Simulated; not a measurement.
Values are calculated unless marked as measured or tabulated.
All-electron atom: No2+ in [Hg] 5f14 7s2 6p(up 2, down 2) (spins set by hand, not the high-spin state).

Code: a radial shooting solver on a logarithmic mesh with Libxc functionals. Model: scalar-relativistic Kohn-Sham, LDA (Slater exchange, Perdew-Wang correlation), spin-polarised, spherical densities, finite nucleus; Fermi nuclear charge, rms radius 5.9 fm (estimated from 0.836 A^(1/3) + 0.57 fm).

Energy parts (eV):
| part | energy |
|---|---|
| total | -993801.76 |
| kinetic | 1227626.86 |
| electron-nucleus | -2568781.79 |
| Hartree | 362413.95 |
| exchange-correlation | -15060.78 |

Orbitals (lengths in bohr, moments of r in powers of bohr):
orbital,occ.,eigenvalue (eV),<r^2>,<1/r>,<r>
1s,2,-149856.1,0.0001929,149.7,0.01162
2s,2,-29217.67,0.002841,35.36,0.04873
2p,6,-23276.41,0.002707,27.62,0.04692
3s,2,-7626.153,0.01826,12.88,0.1262
3p,6,-6014.514,0.02053,10.74,0.1329
3d,10,-4832.265,0.01727,9.831,0.1216
4s,2,-2068.298,0.08254,5.649,0.2704
4p,6,-1544.176,0.09953,4.811,0.2961
4d,10,-1093.932,0.1074,4.335,0.3058
4f,14,-644.0709,0.1006,3.996,0.2946
5s,2,-496.7549,0.3325,2.633,0.5453
5p,6,-327.0272,0.4333,2.220,0.6212
5d,10,-171.3171,0.5828,1.865,0.7163
5f,14,-30.4033,1.252,1.307,1.016
6s,2,-88.4787,1.592,1.115,1.194
6p,4,-49.1029,2.547,0.8581,1.506
7s,2,-19.9221,9.451,0.4317,2.915

The highest occupied level is 7s at -19.922 eV. Summed over all electrons, <r^2> = 62.49 bohr^2, which gives a Langevin (diamagnetic) susceptibility term of -49.5 x 10^-6 cm^3/mol. The electron density at the nucleus is 1.629e+07 e/bohr^3 (large components only).

Cost: the run behind this needed 0.47 s of wall time on one thread (processor not recorded).
